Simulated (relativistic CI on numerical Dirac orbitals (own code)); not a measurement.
**Rf XXIX: sensitivity of the levels to the model**

Base calculation: Dirac-Coulomb-Breit CI, separate exchange-only KLI orbitals for each configuration, model QED (radiative potential, 1s self-energy scaled to tabulated hydrogen-like ionisation energies), unscaled Slater integrals.

CI space (outside the closed core [Kr] 4d10): 4f14.5s2.5p6.5d8, 4f14.5s2.5p6.5d7.5f, 4f14.5s2.5p5.5d9, 4f14.5s2.5p6.5d7.6s, 4f14.5s2.5p6.5d7.5g, 4f14.5s2.5p5.5d8.5f, 4f14.5s.5p6.5d9, 4f14.5s2.5p6.5d7.6p, 4f14.5s2.5p6.5d6.5f.6s, 4f14.5s2.5p5.5d8.5g, 4f14.5s.5p6.5d8.5f, 4f14.5s2.5p6.5d6.6s.6p, 4f14.5s2.5p6.5d7.6d, 4f14.5s2.5p5.5d8.6s, 4f14.5s2.5p6.5d7.6f, 4f14.5s2.5p6.5d7.7p, 4f14.5s2.5p5.5d8.6d, 4f13.5s2.5p6.5d9, 4f14.5p6.5d9.5f, 4f14.5s2.5p6.5d6.6s2, 4f14.5s2.5p6.5d5.5f.6s2, 4f14.5s2.5p6.5d5.5g.6s2, 4f14.5s2.5p5.5d6.5f.6s2, 4f14.5p6.5d10, 4f14.5p5.5d10.5f, 4f14.5p6.5d9.6s, 4f14.5p5.5d10.6s, 4f14.5p5.5d9.5f.6s. Double excitations out of closed p, d and f shells are left out; levels of such configurations are missing from the list, as are those of other unlisted configurations, and high levels can miss mixing partners. These lack a partner that the ground configuration has and come out too high: 4f14.5s2.5p5.5d8.5g, 4f14.5s2.5p5.5d8.6d.

The lowest level and the first level of each name with at least 55 % of one term (blank where a level has no safe partner in the second run):

```csv
Level,Base (cm⁻¹),Shift (cm⁻¹)
4f14.5s2.5p6.5d8 3F_4,0,0
4f14.5s2.5p6.5d8 3F_3,180202,+214
4f14.5s2.5p6.5d8 3P_1,210332,-2577
4f14.5s2.5p6.5d8 1G_4,214087,-3085
4f14.5s2.5p6.5d8 3F_2,377966,-1230
4f14.5s2.5p5.5d9 3F°_4,1309004,+7111
4f14.5s2.5p6.5d7.5f 5I°_8,1387274,+1810
4f14.5s2.5p6.5d7.5f 3P°_0,1387408,-1989
4f14.5s2.5p6.5d7.6s 5F_5,1478388,-1186
```

At this charge energies of transitions that change n are usually good to better than 1 %, and those within a shell (Δn = 0) to a few per cent. Terms inside the open d or f shell come out 10 to 20 % too wide with unscaled integrals.

(1) One thing was changed in a second run, which moved the levels as shown. Which?
A. Breit term removed
B. QED terms removed
C. configuration mixing switched off
D. valence Slater integrals scaled by 0.9
E. only the first configuration

## Answers

(1) D. Valence Slater integrals scaled by 0.9. Scaling acts on the splittings between terms and on the mixing, and leaves the fine structure of pure LS terms nearly alone; in jj coupling it moves the levels of one term differently.

LS names give the leading component of a level, which can be under half, so a name can repeat, a term be missing and a line seem to break the LS rules.

Of two timed runs behind this, the shorter took 9 s of wall time and the longer 9.1 s, on one thread of AMD EPYC 7B13 (Zen 3). The hosts were shared with other jobs.
